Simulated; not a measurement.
Values are calculated unless marked as measured or tabulated.
Hs I, 108 electrons, occupied as [Rn] 5f14 6d7 7s1 (not the ground configuration).

Code: a radial shooting solver on a logarithmic mesh with Libxc functionals. Model: scalar-relativistic Kohn-Sham, LDA (Slater exchange, Perdew-Wang correlation), spin-polarised, spherical densities, finite nucleus; open shells are filled with parallel spins first (spin-orbit coupling, left out, can overturn this in heavy ions); Fermi nuclear charge, rms radius 5.97 fm (estimated from 0.836 A^(1/3) + 0.57 fm).

Energy parts (eV):
total: -1156621.57
kinetic: 1484778.98
electron-nucleus: -3042065.90
Hartree: 417447.14
exchange-correlation: -16781.78

Orbitals (lengths in bohr, moments of r in powers of bohr; r(max) is where P^2 peaks):
orbital  occ.  eigenvalue (eV)    r(max)      <r^2>
1s up       1        -173998.7  0.005810  0.0001600
1s down     1        -173998.6  0.005810  0.0001600
2s up       1        -34791.05   0.03685   0.002337
2s down     1        -34790.97   0.03685   0.002337
2p up       3        -26821.40   0.03348   0.002341
2p down     3        -26821.33   0.03348   0.002341
3s up       1        -9221.535    0.1060    0.01513
3s down     1        -9221.497    0.1060    0.01513
3p up       3        -7082.805    0.1133    0.01765
3p down     3        -7082.767    0.1133    0.01765
3d up       5        -5677.835   0.09359    0.01498
3d down     5        -5677.780   0.09359    0.01498
4s up       1        -2571.216    0.2349    0.06780
4s down     1        -2571.149    0.2349    0.06780
4p up       3        -1877.849    0.2599    0.08408
4p down     3        -1877.782    0.2599    0.08408
4d up       5        -1343.032    0.2625    0.09064
4d down     5        -1342.957    0.2625    0.09064
4f up       7        -830.8125    0.2218    0.08291
4f down     7        -830.7413    0.2218    0.08291
5s up       1        -636.6439    0.4704     0.2654
5s down     1        -636.5025    0.4704     0.2654
5p up       3        -407.7976    0.5345     0.3519
5p down     3        -407.6595    0.5345     0.3519
5d up       5        -216.6980    0.5903     0.4599
5d down     5        -216.5385    0.5903     0.4595
5f up       7         -41.7424    0.6701     0.7610
5f down     7         -41.3987    0.6698     0.7538
6s up       1        -103.8322    0.9530      1.176
6s down     1        -103.1758    0.9517      1.168
6p up       3         -46.6502     1.162      1.900
6p down     3         -45.4596     1.158      1.877
6d up       5          -5.2918     1.616      5.382
6d down     2          -3.5893     1.602      5.797
7s up       1          -8.1235     2.361      8.781
7s down     0          -6.5218     2.389      9.548

The highest occupied level is 6d down at -3.589 eV. The configuration is held as typed, so some empty levels lie below it. The electron density at the nucleus is 2.807e+07 e/bohr^3 (large components only). Spin moment in Bohr magnetons: 4.

Timing: the calculation behind this needed 0.32 s of wall time on one thread (processor not recorded).
